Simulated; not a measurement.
`B[SiH](C)CF` → `B[SiH](F)CC`  (isomerisation)

Program: an electronic-structure code. Geometries: PBE0-D4/def2-TZVP. ΔE: electronic, gas phase. CCSD(T)/CBS adds triple-zeta CCSD(T) − MP2 to the extrapolated MP2 energy (def2 sets, frozen cores). DFT in def2-TZVPP. One conformer a species, not always the lowest.

Problem. Is it downhill or uphill in electronic energy at CCSD(T)/CBS, and by how much? (Best estimate.)

Solution. The program gave: Downhill: ΔE = -2.05 eV.

Problem. What do these levels give: PBE0-D4, ωB97M-V, B2PLYP, r2SCAN, HF/def2-TZVPP, MP2/def2-TZVPP, SCS-MP2/def2-TZVPP, CCSD/def2-TZVPP, HF/def2-QZVPP, MP2/def2-QZVPP, HF/CBS(def2), CCSD/CBS(def2)? (Best estimate.)

Solution. The calculation gave: PBE0-D4 -1.92, ωB97M-V -1.97, B2PLYP -2.02, r2SCAN -1.97, HF/def2-TZVPP -2.07, MP2/def2-TZVPP -2.12, SCS-MP2/def2-TZVPP -2.08, CCSD/def2-TZVPP -2.04, HF/def2-QZVPP -2.09, MP2/def2-QZVPP -2.14, HF/CBS(def2) -2.10, CCSD/CBS(def2) -2.07 eV.

Largest T1 diagnostic among the species: 0.011.

From PBE to PBE0 (25 % exact exchange), in def2-TZVPP and without D4, ΔE moves by −0.07 eV.

Wall times of runs on species here (13 atoms): PBE0-D4/def2-TZVPP single point (2 runs), 2.7 to 3.6 s each; PBE0-D4/def2-TZVP vibrational analysis, 3.7 min. They ran on 4 threads of Arm Neoverse V1 or Arm Neoverse V2 (where recorded). Some hosts were shared, so the times are rough. The program was a development build.
